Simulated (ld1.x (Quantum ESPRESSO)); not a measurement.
Pseudopotential generation for bromine (Br): RRKJ, LDA (PZ), scalar-relativistic.

Br, norm-conserving RRKJ (Kleinman–Bylander form), made with ld1.x (Quantum ESPRESSO) 7.5 (LDA (PZ), scalar-relativistic). Core [Ar], reference 3d10 4s1 4p6. Waves: 4s (bound): rc 1.15 bohr; 3d (bound): rc 1.00 bohr; 4p (bound): rc 1.45 bohr. Local part: the p channel. Core correction: a·sin(br)/r model core inside 0.85 bohr. rho0 = 0.001.

All-electron outer shells of the reference configuration (LDA (PZ), scalar-relativistic, ld1.x):

```csv
shell,level (eV),outermost node (bohr),outermost maximum (bohr)
3s,-238.76,0.23,0.48
3p,-174.76,0.21,0.48
3d,-68.53,–,0.43
4s,-21.12,0.67,1.41
4p,-8.60,0.70,1.64
```

Question: Does the generator finish with these settings?

Answer: No. ld1.x (Quantum ESPRESSO) 7.5 stopped with "compute_chi: n is too large": the Bessel-function wave could not be built (negative determinant in compute_phi), and the routine for χ then failed on it.

Timing: the calculation behind this lasted 0.74 s of wall time on one thread (processor not recorded).
